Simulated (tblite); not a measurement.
Parent: `[CH3:1][CH:2]([CH3:3])[SiH:4]([CH3:5])[CH3:6]` with C1–C2–Si4–C5 -62°, C5H14Si.

Computed geometry: GFN2-xTB, gas phase. One conformer each, not checked by frequencies here.

| coordinate of the parent | value |
| --- | --- |
| C1–C2 | 1.527 Å |
| C2–C3 | 1.527 Å |
| C2–Si4 | 1.918 Å |
| Si4–C5 | 1.903 Å |
| Si4–C6 | 1.903 Å |
| C1–C2–C3 | 109.8° |
| C1–C2–Si4 | 111.8° |
| C3–C2–Si4 | 111.5° |
| C2–Si4–C5 | 110.1° |
| C2–Si4–C6 | 109.5° |
| C5–Si4–C6 | 109.1° |

How does the shared frame change in `[CH2:1]=[CH:2][CH2:3][CH2:4][Si@@H:5]([CH3:6])[CH:7]([CH3:8])[CH3:9]` with C1–C2–C3–C4 120°, C2–C3–C4–Si5 176°, C3–C4–Si5–C6 58°, C4–Si5–C7–C8 -178°, C8H18Si? Atoms pair as C1 = C9, C2 = C7, C3 = C8, Si4 = Si5, C5 = C4, C6 = C6 (parent first).

```
   parent   relative  value in the relative  change
    C1–C2      C9–C7                1.527 Å   0.000
    C2–C3      C7–C8                1.526 Å  -0.001
   C2–Si4     C7–Si5                1.915 Å  -0.003
   Si4–C5     Si5–C4                1.907 Å  +0.004
   Si4–C6     Si5–C6                1.902 Å  -0.001
 C1–C2–C3   C9–C7–C8                 109.8°     0.0
C1–C2–Si4  C9–C7–Si5                 111.6°    -0.2
C3–C2–Si4  C8–C7–Si5                 111.2°    -0.3
C2–Si4–C5  C7–Si5–C4                 109.6°    -0.5
C2–Si4–C6  C7–Si5–C6                 110.2°    +0.7
C5–Si4–C6  C4–Si5–C6                 110.1°    +1.0
```

Of the parent's bonds, C2–Si4 and Si4–C5 change most and about equally (-0.003 to +0.004 Å). Bonds of the relative outside the shared frame: C1=C2 1.320, C2–C3 1.495, C3–C4 1.530 Å.

How does the shared frame change in `[CH2:1]=[C:2]([CH3:3])[CH2:4][Si@H:5]([CH3:6])[CH:7]([CH3:8])[CH3:9]` with C1–C2–C4–Si5 -102°, C2–C4–Si5–C6 176°, C4–Si5–C7–C8 63°, C8H18Si? Atoms pair as C1 = C9, C2 = C7, C3 = C8, Si4 = Si5, C5 = C6, C6 = C4 (parent first).

```json
{"parent": "C1–C2", "relative": "C9–C7", "value in the relative": "1.527 Å", "change": "0.000"}
{"parent": "C2–C3", "relative": "C7–C8", "value in the relative": "1.528 Å", "change": "+0.001"}
{"parent": "C2–Si4", "relative": "C7–Si5", "value in the relative": "1.915 Å", "change": "-0.003"}
{"parent": "Si4–C5", "relative": "Si5–C6", "value in the relative": "1.903 Å", "change": "0.000"}
{"parent": "Si4–C6", "relative": "Si5–C4", "value in the relative": "1.917 Å", "change": "+0.014"}
{"parent": "C1–C2–C3", "relative": "C9–C7–C8", "value in the relative": "109.9°", "change": "+0.1"}
{"parent": "C1–C2–Si4", "relative": "C9–C7–Si5", "value in the relative": "111.5°", "change": "-0.3"}
{"parent": "C3–C2–Si4", "relative": "C8–C7–Si5", "value in the relative": "112.1°", "change": "+0.6"}
{"parent": "C2–Si4–C5", "relative": "C7–Si5–C6", "value in the relative": "111.4°", "change": "+1.3"}
{"parent": "C2–Si4–C6", "relative": "C7–Si5–C4", "value in the relative": "109.8°", "change": "+0.3"}
{"parent": "C5–Si4–C6", "relative": "C6–Si5–C4", "value in the relative": "108.6°", "change": "-0.5"}
```

Of the parent's bonds, Si4–C6 changes most (+0.014 Å). Bonds of the relative outside the shared frame: C1=C2 1.324, C2–C3 1.498, C2–C4 1.493 Å.

How does the shared frame change in `[CH:1]#[C:2][CH2:3][Si@H:4]([CH3:5])[CH:6]([CH3:7])[CH3:8]` with C2–C3–Si4–C5 63°, C3–Si4–C6–C7 -56°, C7H14Si? Atoms pair as C1 = C8, C2 = C6, C3 = C7, Si4 = Si4, C5 = C5, C6 = C3 (parent first).

```tsv
parent	relative	value in the relative	change
C1–C2	C8–C6	1.527 Å	0.000
C2–C3	C6–C7	1.527 Å	0.000
C2–Si4	C6–Si4	1.914 Å	-0.004
Si4–C5	Si4–C5	1.901 Å	-0.002
Si4–C6	Si4–C3	1.921 Å	+0.018
C1–C2–C3	C8–C6–C7	109.9°	+0.1
C1–C2–Si4	C8–C6–Si4	111.3°	-0.5
C3–C2–Si4	C7–C6–Si4	111.9°	+0.4
C2–Si4–C5	C6–Si4–C5	110.5°	+0.4
C2–Si4–C6	C6–Si4–C3	109.9°	+0.4
C5–Si4–C6	C5–Si4–C3	108.4°	-0.7
```

Of the parent's bonds, Si4–C6 changes most (+0.018 Å). Bonds of the relative outside the shared frame: C1≡C2 1.197, C2–C3 1.442 Å.

How does the shared frame change in `[CH3:1][CH:2]([CH3:3])[Si@H:4]([CH3:5])[CH2:6][C:7]([NH2:8])=[O:9]` with C1–C2–Si4–C5 -55°, C2–Si4–C6–C7 -46°, Si4–C6–C7–N8 -84°, C6–C7–N8–H 1° and 177°, C6H15NOSi? Atoms pair as C1 = C1, C2 = C2, C3 = C3, Si4 = Si4, C5 = C5, C6 = C6 (parent first).

| parent | relative | value in the relative | change |
| --- | --- | --- | --- |
| C1–C2 | C1–C2 | 1.528 Å | +0.001 |
| C2–C3 | C2–C3 | 1.529 Å | +0.002 |
| C2–Si4 | C2–Si4 | 1.912 Å | -0.006 |
| Si4–C5 | Si4–C5 | 1.902 Å | -0.001 |
| Si4–C6 | Si4–C6 | 1.918 Å | +0.015 |
| C1–C2–C3 | C1–C2–C3 | 110.4° | +0.6 |
| C1–C2–Si4 | C1–C2–Si4 | 111.4° | -0.4 |
| C3–C2–Si4 | C3–C2–Si4 | 112.1° | +0.6 |
| C2–Si4–C5 | C2–Si4–C5 | 111.8° | +1.7 |
| C2–Si4–C6 | C2–Si4–C6 | 111.6° | +2.1 |
| C5–Si4–C6 | C5–Si4–C6 | 107.5° | -1.6 |

Of the parent's bonds, Si4–C6 changes most (+0.015 Å). Bonds of the relative outside the shared frame: C6–C7 1.497, C7–N8 1.358, C7=O9 1.212 Å.

How does the shared frame change in `[CH3:1][O:2][CH2:3][CH2:4][Si@H:5]([CH3:6])[CH:7]([CH3:8])[CH3:9]` with C1–O2–C3–C4 174°, O2–C3–C4–Si5 -43°, C3–C4–Si5–C6 -47°, C4–Si5–C7–C8 -59°, C7H18OSi? Atoms pair as C1 = C8, C2 = C7, C3 = C9, Si4 = Si5, C5 = C4, C6 = C6 (parent first).

```
   parent   relative  value in the relative  change
    C1–C2      C8–C7                1.527 Å   0.000
    C2–C3      C7–C9                1.525 Å  -0.002
   C2–Si4     C7–Si5                1.920 Å  +0.002
   Si4–C5     Si5–C4                1.911 Å  +0.008
   Si4–C6     Si5–C6                1.904 Å  +0.001
 C1–C2–C3   C8–C7–C9                 109.7°    -0.1
C1–C2–Si4  C8–C7–Si5                 111.6°    -0.2
C3–C2–Si4  C9–C7–Si5                 111.2°    -0.3
C2–Si4–C5  C7–Si5–C4                 107.8°    -2.3
C2–Si4–C6  C7–Si5–C6                 108.9°    -0.6
C5–Si4–C6  C4–Si5–C6                 110.3°    +1.2
```

Of the parent's bonds, Si4–C5 changes most (+0.008 Å). Bonds of the relative outside the shared frame: C1–O2 1.401, O2–C3 1.410, C3–C4 1.515 Å.

Time and hardware: 6 timed runs behind this (GFN2-xTB geometry optimisation; inputs of 20 to 27 atoms) took 0.82 to 4.5 s of wall time each (median 2.7 s), on one thread of Arm Neoverse N1. The hosts were shared with other jobs.
